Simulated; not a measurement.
Molecular dynamics of FH$_{4}$InO$_{2}$

The input (input.yaml):

```yaml
crystal:
  periodic: [false, false, false]
  atoms:
    - { symbol: In, position_ang: [-0.343876, -0.100778, -0.239865] }
    - { symbol: H, position_ang: [1.513014, -0.677099, 0.387377] }
    - { symbol: O, position_ang: [-0.327972, 0.505216, -2.113521] }
    - { symbol: O, position_ang: [-1.797139, -1.061804, 0.678678] }
    - { symbol: H, position_ang: [1.378027, 0.193534, 0.838686] }
    - { symbol: F, position_ang: [0.685861, 1.216776, 1.088051] }
    - { symbol: H, position_ang: [0.48543, 1.024431, -2.274404] }
    - { symbol: H, position_ang: [-1.593347, -1.100275, 1.634998] }
basis:
  gaussian: { orbitals: def2-SVP }
hamiltonian:
  xc: lda
md:
  timestep: 0.5
  n_steps: 200
  ensemble: nve
  temperature: 300.0
  initial_velocities: maxwell_boltzmann
  seed: 6645
```

Command:

```bash
$ dft run input.yaml --threads 2 --pin off --max-ram 3072MiB --backend cpu --events-out ev --progress --plain --runs-dir out
```

It starts at the highest image of a converged band, a first-order saddle point between two minima.

Output, in part (one step line in 3, the closing report, with atoms numbered from 0):

```
md step     0: t =     0.00 fs  T =   300.0 K  F+E_penalty+E_count = -11988.24087314 eV  E_kin = 0.232668 eV  conserved = -11988.00820515 eV  (27 SCF iters)
md step     3: t =     1.50 fs  T =   265.9 K  F+E_penalty+E_count = -11988.21366345 eV  E_kin = 0.206184 eV  conserved = -11988.00747985 eV  (32 SCF iters)
md step     6: t =     3.00 fs  T =   249.7 K  F+E_penalty+E_count = -11988.20129368 eV  E_kin = 0.193686 eV  conserved = -11988.00760788 eV  (32 SCF iters)
md step     9: t =     4.50 fs  T =   241.2 K  F+E_penalty+E_count = -11988.19509335 eV  E_kin = 0.187095 eV  conserved = -11988.00799885 eV  (32 SCF iters)
md step    12: t =     6.00 fs  T =   190.6 K  F+E_penalty+E_count = -11988.15524056 eV  E_kin = 0.147833 eV  conserved = -11988.00740764 eV  (32 SCF iters)
md step    15: t =     7.50 fs  T =   174.6 K  F+E_penalty+E_count = -11988.14305267 eV  E_kin = 0.135449 eV  conserved = -11988.00760404 eV  (32 SCF iters)
md step    18: t =     9.00 fs  T =   168.2 K  F+E_penalty+E_count = -11988.13858593 eV  E_kin = 0.130443 eV  conserved = -11988.00814278 eV  (32 SCF iters)
md step    21: t =    10.50 fs  T =   113.1 K  F+E_penalty+E_count = -11988.09504169 eV  E_kin = 0.087750 eV  conserved = -11988.00729133 eV  (32 SCF iters)
md step    24: t =    12.00 fs  T =   122.3 K  F+E_penalty+E_count = -11988.10227315 eV  E_kin = 0.094823 eV  conserved = -11988.00744992 eV  (32 SCF iters)
md step    27: t =    13.50 fs  T =   180.2 K  F+E_penalty+E_count = -11988.14783026 eV  E_kin = 0.139757 eV  conserved = -11988.00807297 eV  (32 SCF iters)
md step    30: t =    15.00 fs  T =   198.3 K  F+E_penalty+E_count = -11988.16138636 eV  E_kin = 0.153773 eV  conserved = -11988.00761294 eV  (31 SCF iters)
md step    33: t =    16.50 fs  T =   228.5 K  F+E_penalty+E_count = -11988.18491298 eV  E_kin = 0.177234 eV  conserved = -11988.00767877 eV  (33 SCF iters)
md step    36: t =    18.00 fs  T =   261.0 K  F+E_penalty+E_count = -11988.21045533 eV  E_kin = 0.202416 eV  conserved = -11988.00803895 eV  (33 SCF iters)
md step    39: t =    19.50 fs  T =   258.7 K  F+E_penalty+E_count = -11988.20797337 eV  E_kin = 0.200639 eV  conserved = -11988.00733397 eV  (33 SCF iters)
md step    42: t =    21.00 fs  T =   304.3 K  F+E_penalty+E_count = -11988.24382233 eV  E_kin = 0.236000 eV  conserved = -11988.00782239 eV  (33 SCF iters)
md step    45: t =    22.50 fs  T =   336.2 K  F+E_penalty+E_count = -11988.26898849 eV  E_kin = 0.260775 eV  conserved = -11988.00821339 eV  (32 SCF iters)
md step    48: t =    24.00 fs  T =   300.5 K  F+E_penalty+E_count = -11988.24046993 eV  E_kin = 0.233040 eV  conserved = -11988.00742961 eV  (32 SCF iters)
md step    51: t =    25.50 fs  T =   306.1 K  F+E_penalty+E_count = -11988.24489104 eV  E_kin = 0.237425 eV  conserved = -11988.00746618 eV  (32 SCF iters)
md step    54: t =    27.00 fs  T =   348.7 K  F+E_penalty+E_count = -11988.27856860 eV  E_kin = 0.270435 eV  conserved = -11988.00813311 eV  (33 SCF iters)
md step    57: t =    28.50 fs  T =   344.9 K  F+E_penalty+E_count = -11988.27503928 eV  E_kin = 0.267471 eV  conserved = -11988.00756829 eV  (32 SCF iters)
md step    60: t =    30.00 fs  T =   352.0 K  F+E_penalty+E_count = -11988.28089501 eV  E_kin = 0.273026 eV  conserved = -11988.00786947 eV  (33 SCF iters)
md step    63: t =    31.50 fs  T =   340.2 K  F+E_penalty+E_count = -11988.27178779 eV  E_kin = 0.263882 eV  conserved = -11988.00790611 eV  (32 SCF iters)
md step    66: t =    33.00 fs  T =   307.6 K  F+E_penalty+E_count = -11988.24577010 eV  E_kin = 0.238545 eV  conserved = -11988.00722509 eV  (33 SCF iters)
md step    69: t =    34.50 fs  T =   346.1 K  F+E_penalty+E_count = -11988.27610782 eV  E_kin = 0.268439 eV  conserved = -11988.00766871 eV  (32 SCF iters)
md step    72: t =    36.00 fs  T =   388.3 K  F+E_penalty+E_count = -11988.30964036 eV  E_kin = 0.301118 eV  conserved = -11988.00852235 eV  (30 SCF iters)
md step    75: t =    37.50 fs  T =   333.7 K  F+E_penalty+E_count = -11988.26630926 eV  E_kin = 0.258836 eV  conserved = -11988.00747284 eV  (31 SCF iters)
md step    78: t =    39.00 fs  T =   334.5 K  F+E_penalty+E_count = -11988.26683173 eV  E_kin = 0.259443 eV  conserved = -11988.00738922 eV  (32 SCF iters)
md step    81: t =    40.50 fs  T =   400.8 K  F+E_penalty+E_count = -11988.31939635 eV  E_kin = 0.310844 eV  conserved = -11988.00855243 eV  (32 SCF iters)
md step    84: t =    42.00 fs  T =   375.2 K  F+E_penalty+E_count = -11988.29874158 eV  E_kin = 0.290980 eV  conserved = -11988.00776199 eV  (33 SCF iters)
md step    87: t =    43.50 fs  T =   346.0 K  F+E_penalty+E_count = -11988.27579376 eV  E_kin = 0.268359 eV  conserved = -11988.00743508 eV  (33 SCF iters)
md step    90: t =    45.00 fs  T =   367.5 K  F+E_penalty+E_count = -11988.29293896 eV  E_kin = 0.285008 eV  conserved = -11988.00793121 eV  (33 SCF iters)
md step    93: t =    46.50 fs  T =   376.0 K  F+E_penalty+E_count = -11988.29967943 eV  E_kin = 0.291647 eV  conserved = -11988.00803292 eV  (31 SCF iters)
md step    96: t =    48.00 fs  T =   351.2 K  F+E_penalty+E_count = -11988.28032954 eV  E_kin = 0.272378 eV  conserved = -11988.00795173 eV  (30 SCF iters)
md step    99: t =    49.50 fs  T =   338.3 K  F+E_penalty+E_count = -11988.26987176 eV  E_kin = 0.262349 eV  conserved = -11988.00752292 eV  (30 SCF iters)
md step   102: t =    51.00 fs  T =   370.9 K  F+E_penalty+E_count = -11988.29593486 eV  E_kin = 0.287635 eV  conserved = -11988.00830036 eV  (30 SCF iters)
md step   105: t =    52.50 fs  T =   355.9 K  F+E_penalty+E_count = -11988.28378927 eV  E_kin = 0.276033 eV  conserved = -11988.00775607 eV  (31 SCF iters)
md step   108: t =    54.00 fs  T =   346.1 K  F+E_penalty+E_count = -11988.27609356 eV  E_kin = 0.268425 eV  conserved = -11988.00766899 eV  (30 SCF iters)
md step   111: t =    55.50 fs  T =   369.6 K  F+E_penalty+E_count = -11988.29452018 eV  E_kin = 0.286632 eV  conserved = -11988.00788833 eV  (29 SCF iters)
md step   114: t =    57.00 fs  T =   377.0 K  F+E_penalty+E_count = -11988.30092818 eV  E_kin = 0.292358 eV  conserved = -11988.00856979 eV  (30 SCF iters)
md step   117: t =    58.50 fs  T =   327.6 K  F+E_penalty+E_count = -11988.26124261 eV  E_kin = 0.254037 eV  conserved = -11988.00720580 eV  (30 SCF iters)
md step   120: t =    60.00 fs  T =   359.7 K  F+E_penalty+E_count = -11988.28734093 eV  E_kin = 0.278986 eV  conserved = -11988.00835479 eV  (29 SCF iters)
md step   123: t =    61.50 fs  T =   356.9 K  F+E_penalty+E_count = -11988.28470440 eV  E_kin = 0.276779 eV  conserved = -11988.00792509 eV  (30 SCF iters)
md step   126: t =    63.00 fs  T =   337.9 K  F+E_penalty+E_count = -11988.26967543 eV  E_kin = 0.262067 eV  conserved = -11988.00760885 eV  (29 SCF iters)
md step   129: t =    64.50 fs  T =   364.3 K  F+E_penalty+E_count = -11988.29029423 eV  E_kin = 0.282505 eV  conserved = -11988.00778932 eV  (30 SCF iters)
md step   132: t =    66.00 fs  T =   389.5 K  F+E_penalty+E_count = -11988.31076273 eV  E_kin = 0.302076 eV  conserved = -11988.00868651 eV  (30 SCF iters)
md step   135: t =    67.50 fs  T =   341.1 K  F+E_penalty+E_count = -11988.27170925 eV  E_kin = 0.264534 eV  conserved = -11988.00717546 eV  (30 SCF iters)
md step   138: t =    69.00 fs  T =   376.8 K  F+E_penalty+E_count = -11988.30045901 eV  E_kin = 0.292232 eV  conserved = -11988.00822656 eV  (30 SCF iters)
md step   141: t =    70.50 fs  T =   393.4 K  F+E_penalty+E_count = -11988.31314965 eV  E_kin = 0.305082 eV  conserved = -11988.00806762 eV  (30 SCF iters)
md step   144: t =    72.00 fs  T =   374.1 K  F+E_penalty+E_count = -11988.29770124 eV  E_kin = 0.290113 eV  conserved = -11988.00758795 eV  (32 SCF iters)
md step   147: t =    73.50 fs  T =   405.0 K  F+E_penalty+E_count = -11988.32161312 eV  E_kin = 0.314138 eV  conserved = -11988.00747520 eV  (31 SCF iters)
md step   150: t =    75.00 fs  T =   474.6 K  F+E_penalty+E_count = -11988.37698098 eV  E_kin = 0.368092 eV  conserved = -11988.00888910 eV  (28 SCF iters)
md step   153: t =    76.50 fs  T =   428.4 K  F+E_penalty+E_count = -11988.33964485 eV  E_kin = 0.332236 eV  conserved = -11988.00740925 eV  (30 SCF iters)
md step   156: t =    78.00 fs  T =   433.3 K  F+E_penalty+E_count = -11988.34386048 eV  E_kin = 0.336043 eV  conserved = -11988.00781782 eV  (30 SCF iters)
md step   159: t =    79.50 fs  T =   462.6 K  F+E_penalty+E_count = -11988.36724678 eV  E_kin = 0.358811 eV  conserved = -11988.00843616 eV  (31 SCF iters)
md step   162: t =    81.00 fs  T =   408.7 K  F+E_penalty+E_count = -11988.32461324 eV  E_kin = 0.316938 eV  conserved = -11988.00767480 eV  (31 SCF iters)
md step   165: t =    82.50 fs  T =   387.9 K  F+E_penalty+E_count = -11988.30796114 eV  E_kin = 0.300838 eV  conserved = -11988.00712362 eV  (31 SCF iters)
md step   168: t =    84.00 fs  T =   457.0 K  F+E_penalty+E_count = -11988.36321687 eV  E_kin = 0.354451 eV  conserved = -11988.00876537 eV  (31 SCF iters)
md step   171: t =    85.50 fs  T =   410.3 K  F+E_penalty+E_count = -11988.32622583 eV  E_kin = 0.318199 eV  conserved = -11988.00802666 eV  (31 SCF iters)
md step   174: t =    87.00 fs  T =   357.4 K  F+E_penalty+E_count = -11988.28418823 eV  E_kin = 0.277180 eV  conserved = -11988.00700873 eV  (30 SCF iters)
md step   177: t =    88.50 fs  T =   423.6 K  F+E_penalty+E_count = -11988.33721550 eV  E_kin = 0.328546 eV  conserved = -11988.00866931 eV  (31 SCF iters)
md step   180: t =    90.00 fs  T =   392.4 K  F+E_penalty+E_count = -11988.31233615 eV  E_kin = 0.304358 eV  conserved = -11988.00797802 eV  (30 SCF iters)
md step   183: t =    91.50 fs  T =   345.5 K  F+E_penalty+E_count = -11988.27480289 eV  E_kin = 0.267932 eV  conserved = -11988.00687062 eV  (30 SCF iters)
md step   186: t =    93.00 fs  T =   428.3 K  F+E_penalty+E_count = -11988.34042988 eV  E_kin = 0.332164 eV  conserved = -11988.00826616 eV  (31 SCF iters)
md step   189: t =    94.50 fs  T =   453.8 K  F+E_penalty+E_count = -11988.36060313 eV  E_kin = 0.351932 eV  conserved = -11988.00867130 eV  (31 SCF iters)
md step   192: t =    96.00 fs  T =   395.2 K  F+E_penalty+E_count = -11988.31320685 eV  E_kin = 0.306499 eV  conserved = -11988.00670818 eV  (30 SCF iters)
md step   195: t =    97.50 fs  T =   479.8 K  F+E_penalty+E_count = -11988.38073625 eV  E_kin = 0.372075 eV  conserved = -11988.00866088 eV  (30 SCF iters)
md step   198: t =    99.00 fs  T =   481.4 K  F+E_penalty+E_count = -11988.38182865 eV  E_kin = 0.373383 eV  conserved = -11988.00844532 eV  (30 SCF iters)
md step   200: t =   100.00 fs  T =   421.1 K  F+E_penalty+E_count = -11988.33372129 eV  E_kin = 0.326610 eV  conserved = -11988.00711153 eV  (28 SCF iters)
Total energy: -11988.33376972 eV, -440.5631400527 hartree
Atom 0 at    -0.284713    -0.272106    -0.312207 Å, force    -1.033872     0.677958     0.345803 eV/Å
Atom 1 at     1.256752    -0.571110     0.334108 Å, force     0.482502    -0.135134     0.156909 eV/Å
Atom 2 at    -0.669765     0.757582    -1.972501 Å, force    -0.157831    -0.317912     0.274199 eV/Å
Atom 3 at    -2.031608    -0.713801     0.594930 Å, force     0.388752     0.447758    -1.654698 eV/Å
Atom 4 at     1.393972     0.897748     1.199632 Å, force    -1.063834     1.512989     0.550457 eV/Å
Atom 5 at     0.857230     1.692888     1.472084 Å, force     0.928288    -1.847591    -0.806376 eV/Å
Atom 6 at     0.163524     1.083230    -2.351926 Å, force     0.225080     0.077213    -0.157633 eV/Å
Atom 7 at    -1.853630    -0.956560     1.497930 Å, force     0.230915    -0.415279     1.291338 eV/Å
Dipole moment:     0.799321    -0.364341     0.138579 e Å
```

All steps were run. The conserved energy stayed within 0.19 meV per atom of its start (net change 0.14 meV per atom), so the integration is sound. The system heated up, since it started high on the potential surface and ran downhill. A run of 0.1 ps of so small a system gives no equilibrium averages. The orbitals stay closed-shell, which can raise the energy where a bond breaks towards radicals; this wasn't checked here.

The step under study would form In1–F6, H2–H5 and break In1–H2, H5–F6. These pairs go: In1–F6 2.14 → 2.89 Å, H2–H5 0.99 → 1.71 Å, In1–H2 2.04 → 1.70 Å, H5–F6 1.26 → 1.00 Å. In the last frame they stand as before the step (other bonds may differ from the relaxed reactants and products). Also parted: In1–H5 2.05 → 2.54 Å. It ends as FH + H3InO2. Pairs count as bonded within 1.25 times the sum of covalent radii (0.12 Å more for H–H).

Last frame:

```xyz
8
Properties=species:S:1:pos:R:3
In -0.285 -0.272 -0.312
H 1.257 -0.571 0.334
O -0.670 0.758 -1.972
O -2.032 -0.714 0.595
H 1.394 0.898 1.200
F 0.857 1.693 1.472
H 0.164 1.083 -2.352
H -1.854 -0.957 1.498
```

Run time: 100 s on 2 threads of INTEL(R) XEON(R) PLATINUM 8581C CPU @ 2.10GHz (Emerald Rapids) (shared host), peak memory 0.14 GiB.
